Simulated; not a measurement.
Program: an electronic-structure code. Geometries: PBE0-D4/def2-TZVP. ΔE: electronic, gas phase. CCSD(T)/CBS adds triple-zeta CCSD(T) − MP2 to the extrapolated MP2 energy (def2 sets, frozen cores). Functionals use def2-TZVPP. B3LYP here is the variant with VWN-RPA as its local correlation; programs differ in this. For Ga outer-core shells are correlated without core-valence functions, which leaves a few kJ/mol of doubt a bond. Scalar relativity is left out up to krypton.

Reaction (formal exchange of groups at a Zn–C bond): `F[CH2][ZnH]` + `C[S][GaH2]` → `[ZnH][S][GaH2]` + `CCF`

CCSD(T)/CBS gives -43.7 kcal/mol.

Q: Another level gave -39.9 kcal/mol. Which?
A. PBE/def2-TZVPP
B. B3LYP/def2-TZVPP
C. PBE0-D4/def2-TZVPP
D. r2SCANh-D4/def2-TZVPP

A: A. PBE -39.9, B3LYP -41.1, PBE0-D4 -42.8, r2SCANh-D4 -43.9 kcal/mol.

Largest T1 diagnostic among the species: 0.015.

From PBE to PBE0 (25 % exact exchange), in def2-TZVPP and without D4, ΔE moves by −3.0 kcal/mol. Leaving LDA and LC-ωPBE aside and taking each functional with its dispersion term where it has one, the values, not all of them listed here, spread over 6.8 kcal/mol, from r2SCAN0-D4 to BLYP-D4. LDA lies −1.4 kcal/mol from PBE without D4. In def2-TZVPP, CCSD(T) changes the Hartree–Fock value by +5.3 kcal/mol (the triples alone add +0.5 kcal/mol) and MP2 by +4.6 kcal/mol.

Wall times of runs on species here (6 to 8 atoms): BLYP-D4/def2-TZVPP single point (4 runs), 0.85 to 5 s each; PBE0-D4/def2-TZVP vibrational analysis (3 runs), 30 to 54 s each. They ran on 2 to 4 threads of Intel Xeon 6975P-C or Intel Xeon Platinum 8175M (where recorded). Some hosts were shared with other jobs. The program was a development build.
